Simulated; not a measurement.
Results of a calculation; reference values are marked as such.
Bh3+, configuration [Rn] 5f14 6d4.

Code: a radial shooting solver on a logarithmic mesh with Libxc functionals. Model: Dirac Kohn-Sham, PBE, spin-unpolarised, spherical densities, finite nucleus; open shells fill j = l - 1/2 first; Fermi nuclear charge, rms radius 5.97 fm (estimated from 0.836 A^(1/3) + 0.57 fm).

Energy parts (hartree):
| part | energy |
|---|---|
| total | -41790.8472 |
| kinetic | 56860.0529 |
| electron-nucleus | -113048.2395 |
| Hartree | 15037.2423 |
| exchange-correlation | -639.9030 |

Orbitals (lengths in bohr, moments of r in powers of bohr; <r^-3> diverges for s and p1/2):
| orbital | occ. | eigenvalue (hartree) | <1/r> | <r> | <r^2> | <r^-3> |
|---|---|---|---|---|---|---|
| 1s1/2 | 2 | -6220.727 | 166.1 | 0.01070 | 0.0001652 | - |
| 2s1/2 | 2 | -1237.006 | 43.79 | 0.04394 | 0.002367 | - |
| 2p1/2 | 2 | -1202.455 | 44.12 | 0.03454 | 0.001554 | - |
| 2p3/2 | 4 | -894.1122 | 27.22 | 0.04705 | 0.002704 | 62090 |
| 3s1/2 | 2 | -327.5939 | 15.53 | 0.1157 | 0.01551 | - |
| 3p1/2 | 2 | -310.9785 | 15.52 | 0.1074 | 0.01364 | - |
| 3p3/2 | 4 | -237.2179 | 11.02 | 0.1297 | 0.01962 | 16500 |
| 3d3/2 | 4 | -211.1623 | 10.92 | 0.1108 | 0.01443 | 2980 |
| 3d5/2 | 6 | -197.8479 | 10.19 | 0.1171 | 0.01597 | 2063 |
| 4s1/2 | 2 | -91.59292 | 6.637 | 0.2487 | 0.07005 | - |
| 4p1/2 | 2 | -83.60710 | 6.548 | 0.2446 | 0.06836 | - |
| 4p3/2 | 4 | -62.98925 | 5.015 | 0.2859 | 0.09293 | 4727 |
| 4d3/2 | 4 | -50.49881 | 4.846 | 0.2780 | 0.08905 | 827.3 |
| 4d5/2 | 6 | -47.01236 | 4.585 | 0.2894 | 0.09623 | 553.5 |
| 4f5/2 | 6 | -30.57548 | 4.362 | 0.2696 | 0.08406 | 148.0 |
| 4f7/2 | 8 | -29.57052 | 4.265 | 0.2749 | 0.08727 | 135.2 |
| 5s1/2 | 2 | -23.19678 | 3.047 | 0.4974 | 0.2769 | - |
| 5p1/2 | 2 | -19.73461 | 2.941 | 0.5080 | 0.2901 | - |
| 5p3/2 | 4 | -14.06944 | 2.346 | 0.5919 | 0.3934 | 1290 |
| 5d3/2 | 4 | -9.01696 | 2.134 | 0.6345 | 0.4567 | 199.6 |
| 5d5/2 | 6 | -8.19617 | 2.026 | 0.6613 | 0.4960 | 130.5 |
| 6s1/2 | 2 | -4.56931 | 1.306 | 1.055 | 1.243 | - |
| 6p1/2 | 2 | -3.42573 | 1.189 | 1.145 | 1.470 | - |
| 5f5/2 | 6 | -2.41025 | 1.596 | 0.8207 | 0.7943 | 23.08 |
| 6p3/2 | 4 | -2.40349 | 0.9351 | 1.390 | 2.165 | 216.0 |
| 5f7/2 | 8 | -2.26002 | 1.552 | 0.8426 | 0.8386 | 20.57 |
| 6d3/2 | 4 | -1.15744 | 0.6849 | 1.859 | 3.945 | 19.39 |
| 7s1/2 | 0 | -1.12867 | 0.5115 | 2.499 | 6.938 | - |
| 6d5/2 | 0 | -1.08029 | 0.6443 | 1.964 | 4.399 | 12.07 |
| 7p1/2 | 0 | -0.86902 | 0.4407 | 2.875 | 9.200 | - |
| 7p3/2 | 0 | -0.72178 | 0.3718 | 3.372 | 12.62 | 33.62 |

The highest occupied level is 6d3/2 at -31.496 eV. Summed over all electrons, <r^2> = 51.95 bohr^2, which gives a Langevin (diamagnetic) susceptibility term of -41.1 x 10^-6 cm^3/mol. For comparison, the ionisation energy in NIST's Atomic Spectra Database is 37.3 eV (semi-empirical). In exact Kohn-Sham theory the highest level is minus the ionisation energy, but local and semilocal functionals leave it too shallow, through self-interaction and a potential that decays too fast; potentials with the right tail come closer. The density falls to 0.001 e/bohr^3 at r = 3.61 bohr.

Run on one thread of a shared host, so times are rough (Arm Neoverse N1): 0.29 s of CPU time, 0.29 s wall, 15 iterations on 2297 mesh points.

Beside tabulated values, note that spin-unpolarised runs miss the spin-polarisation part of the exchange energy of open shells.
